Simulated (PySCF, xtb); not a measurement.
B(H)(Me)2(PH3) (C2H10BP), SMILES CBC.P (of its parts, which are bonded in the computed structure), neutral, multiplicity 1.

GFN2-xTB (xtb 6.7.1) at its own geometry gives an orbital gap of 4.96 eV and a dipole moment of 3.68 D.

Geometry optimised at B3LYP-D3(BJ)/def2-SVP. The structure was generated by enumeration; whether it is a known compound was not checked.

**Question.** What does PySCF with r2SCAN/def2-TZVP give? (The exact figures need the calculation; the answer reports its results.)

**Answer.** gap 6.52 eV (levels -6.80 and -0.28 eV), dipole 3.47 D.
